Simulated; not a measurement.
Isomers of CH$_{4}$BNO, relaxed with PBE0-D4/def2-TZVP; electronic energies, one conformer each and not always the lowest. Functionals use def2-TZVPP; CBS adds triple-zeta CCSD(T) − MP2 to the MP2 limit of def2-TZVPP and def2-QZVPP.

Order them by energy at frozen-core CCSD(T)/CBS, lowest first. (An estimate is asked.)
A. `B1NCO1`
B. `OC1BN1`
C. `NB1CO1`
D. `BC(N)=O`
E. `BN=CO`
F. `OB1CN1`

C (0.0 kJ/mol), A (9.6 kJ/mol), F (35.1 kJ/mol), E (94.6 kJ/mol), D (142.0 kJ/mol), B (194.8 kJ/mol).

How do r2SCAN-D4, B2PLYP, B3LYP-D4, MP2/CBS(def2) place them (kJ/mol, against `NB1CO1`)? (Best estimate.)

The program gave:
```json
{"isomer": "`OB1CN1`", "r2SCAN-D4": "38.2", "B2PLYP": "37.9", "B3LYP-D4": "37.6", "MP2/CBS(def2)": "33.2"}
{"isomer": "`BN=CO`", "r2SCAN-D4": "88.2", "B2PLYP": "85.4", "B3LYP-D4": "78.3", "MP2/CBS(def2)": "102.6"}
{"isomer": "`OC1BN1`", "r2SCAN-D4": "199.3", "B2PLYP": "200.0", "B3LYP-D4": "197.6", "MP2/CBS(def2)": "197.2"}
{"isomer": "`BC(N)=O`", "r2SCAN-D4": "130.9", "B2PLYP": "135.1", "B3LYP-D4": "132.2", "MP2/CBS(def2)": "146.5"}
{"isomer": "`B1NCO1`", "r2SCAN-D4": "18.7", "B2PLYP": "16.0", "B3LYP-D4": "17.7", "MP2/CBS(def2)": "12.5"}
```

B3LYP here is the variant with VWN-RPA as its local correlation; programs differ in this.

Wall-clock times of runs on species here (8 atoms): PBE0-D4/def2-TZVPP single point (6 runs), 0.85 to 3.5 s each; PBE0-D4/def2-TZVP vibrational analysis (6 runs), 34 s to 2 min each. They ran on 2 threads of various AMD EPYC and Arm Neoverse processors. The hosts were shared with other jobs. The program was a development build.
